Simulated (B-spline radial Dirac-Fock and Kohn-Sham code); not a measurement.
**Magnetic form factor of the 6d shell of U⁺**

System: uranium as U⁺ in the configuration 1s2 2s2 2p6 3s2 3p6 3d10 4s2 4p6 4d10 4f14 5s2 5p6 5d10 5f3 6s2 6p6 6d1 7s1 (an excited configuration).

These are calculated numbers from a radial B-spline solver; the model is Dirac-Fock orbitals of the configuration average with a finite nucleus. ⟨j_K⟩ is the integral of the 6d radial density with the spherical Bessel function j_K(4πsr), s = sin θ/λ.

| s (Å⁻¹) | ⟨j0⟩ | ⟨j2⟩ | ⟨j4⟩ |
| --- | --- | --- | --- |
| 0 | 1.0000 | 0.0000 | 0.0000 |
| 0.05 | 0.8271 | 0.0663 | 0.0020 |
| 0.1 | 0.4666 | 0.1801 | 0.0222 |
| 0.15 | 0.1659 | 0.2263 | 0.0635 |
| 0.2 | 0.0109 | 0.1948 | 0.1005 |
| 0.25 | -0.0364 | 0.1316 | 0.1152 |
| 0.3 | -0.0328 | 0.0723 | 0.1082 |
| 0.35 | -0.0143 | 0.0305 | 0.0889 |
| 0.4 | 0.0028 | 0.0064 | 0.0658 |
| 0.45 | 0.0135 | -0.0044 | 0.0443 |
| 0.5 | 0.0179 | -0.0068 | 0.0268 |
| 0.6 | 0.0148 | -0.0011 | 0.0057 |
| 0.7 | 0.0067 | 0.0058 | -0.0015 |
| 0.8 | 0.0006 | 0.0088 | -0.0013 |
| 0.9 | -0.0021 | 0.0084 | 0.0013 |
| 1 | -0.0022 | 0.0062 | 0.0037 |
| 1.1 | -0.0010 | 0.0036 | 0.0051 |
| 1.2 | 0.0005 | 0.0015 | 0.0053 |
| 1.4 | 0.0024 | -0.0006 | 0.0038 |
| 1.6 | 0.0025 | -0.0005 | 0.0017 |

Radial moments of the shell: ⟨r²⟩ = 10.32, ⟨r⁴⟩ = 181.7, ⟨r⁶⟩ = 5068 in powers of bohr.
